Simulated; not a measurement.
A set of 12 reactions (ligand exchange), with CCSD(T)/CBS values in kJ/mol:

```tsv
reaction	ΔE
`BCB(N)[SiH3]` + `[NH2][GaH2]` → `B[NH][GaH2]` + `CB(N)[SiH3]`	-116.1
`F[CH]([SiH3])[ZnH]` + `[CH3][Ga]([CH3])[OH]` → `[CH3][Ga]([CH3])[O][SiH3]` + `F[CH2][ZnH]`	-111.6
`O[SiH2]CS` + `SS` → `SC[SiH2]SS` + H₂O	36.6
`C[SiH2][SiH](Cl)Cl` + `C=C[SiH2]S` → `C=C[SiH2]S[SiH](Cl)Cl` + `C[SiH3]`	-70.4
`[CH3][Cd][F]` + HCl → `[F][Cd][Cl]` + CH₄	-122.4
`C#CC[SiH3]` + `O[CH2][ZnH]` → `[SiH3]O[CH2][ZnH]` + `C#CC`	-101.2
`BC1[SiH2][SiH2]1` + `OC[SiH2]Br` → `BOC[SiH2]Br` + `C1[SiH2][SiH2]1`	-87.5
`N[Si](F)(Cl)Br` + H–F → `F[Si](F)(Cl)Br` + NH₃	-69.0
`[SiH3]C[O][ZnH]` + `CO[AsH2]` → `CO[AsH][SiH3]` + `C[O][ZnH]`	-29.3
`CO[Si](O)([SiH3])Cl` + NH₃ → `CO[Si](N)(O)[SiH3]` + HCl	47.0
`F[Si](F)(F)I` + HI → `F[Si](F)(I)I` + H–F	65.5
`[SiH3][GaH][Cl]` + `N=C(N)O` → `N=C(N)O[SiH3]` + `[Cl][GaH2]`	-57.8
```

Isolated molecules relaxed with PBE0-D4/def2-TZVP; ΔE leaves out vibrations. CCSD(T)/CBS adds triple-zeta CCSD(T) − MP2 to the extrapolated MP2 energy (def2 sets, frozen cores). This one scheme is used for every species. Functionals use def2-TZVPP. B3LYP here is the variant with VWN-RPA as its local correlation; programs differ in this. Elements past krypton have def2 core potentials. For As, Br, Cd, Ga, I outer-core shells are correlated without core-valence functions, which leaves a few kJ/mol of doubt a bond. Scalar relativity is left out up to krypton. Each species was taken in one conformer, which may not be the lowest.

Problem. Give the mean, mean absolute and largest difference (level minus CCSD(T)/CBS, kJ/mol) for: PBE-D4, r2SCAN-D4, ωB97X-V, B2PLYP, PBE0, B3LYP, HF/def2-TZVPP, MP2/def2-TZVPP, CCSD/def2-TZVPP, CCSD(T)/def2-TZVPP, HF/def2-QZVPP, MP2/def2-QZVPP, SCS-MP2/def2-QZVPP, CCSD/CBS(def2). (An estimate is asked.)

Solution. Computed: 
```json
{"level": "PBE-D4", "mean": "5.9", "mean absolute": "8.8", "largest": "20.5"}
{"level": "r2SCAN-D4", "mean": "2.2", "mean absolute": "3.3", "largest": "7.5"}
{"level": "ωB97X-V", "mean": "0.7", "mean absolute": "2.8", "largest": "8.3"}
{"level": "B2PLYP", "mean": "-0.2", "mean absolute": "5.3", "largest": "12.5"}
{"level": "PBE0", "mean": "4.3", "mean absolute": "5.2", "largest": "15.8"}
{"level": "B3LYP", "mean": "1.3", "mean absolute": "7.0", "largest": "16.4"}
{"level": "HF/def2-TZVPP", "mean": "-7.5", "mean absolute": "18.2", "largest": "-39.0"}
{"level": "MP2/def2-TZVPP", "mean": "-0.9", "mean absolute": "4.3", "largest": "17.0"}
{"level": "CCSD/def2-TZVPP", "mean": "0.3", "mean absolute": "5.4", "largest": "16.5"}
{"level": "CCSD(T)/def2-TZVPP", "mean": "1.0", "mean absolute": "3.9", "largest": "11.8"}
{"level": "HF/def2-QZVPP", "mean": "-8.1", "mean absolute": "19.2", "largest": "-41.7"}
{"level": "MP2/def2-QZVPP", "mean": "-1.7", "mean absolute": "4.6", "largest": "-12.0"}
{"level": "SCS-MP2/def2-QZVPP", "mean": "-2.6", "mean absolute": "4.5", "largest": "-11.0"}
{"level": "CCSD/CBS(def2)", "mean": "-0.8", "mean absolute": "2.6", "largest": "-5.2"}
```

The largest T1 diagnostic in the set is 0.017, for `C[O][ZnH]` (customary mark 0.02).

CCSD(T)/CBS is a level of theory with its own doubt, and the functionals carry their triple-zeta basis error, so these figures describe this set and don't rank the functionals.

Wall times of runs on species here (2 to 15 atoms): PBE-D4/def2-TZVPP single point (45 runs), 0.2 to 7 s each on 2 to 4 threads, plus one NVIDIA H100 GPU for 4 of the runs; r2SCAN-D4/def2-TZVPP single point (45 runs), 0.45 to 9.6 s each on 2 to 4 threads, plus one NVIDIA H100 GPU for 4 of the runs; wB97X-V/def2-TZVPP single point (45 runs), 0.4 to 22 s each on 2 to 4 threads, plus one NVIDIA H100 GPU for 4 of the runs; MP2/def2-QZVPP single point (27 runs), 3.9 to 39 s each on 2 to 4 threads, plus one NVIDIA H100 GPU for 5 of the runs; PBE0-D4/def2-TZVP relaxation (45 runs), 0.65 s to 2.6 min each on 2 to 4 threads, plus one NVIDIA H100 GPU for 4 of the runs; PBE0-D4/def2-TZVP vibrational analysis (39 runs), 0.8 s to 13 min each on 2 to 4 threads, plus one NVIDIA H100 GPU for one of the runs. They ran on various AMD EPYC, Arm Neoverse and Intel Xeon processors (where recorded). Some hosts and some GPUs were shared with other jobs. The program was a development build.
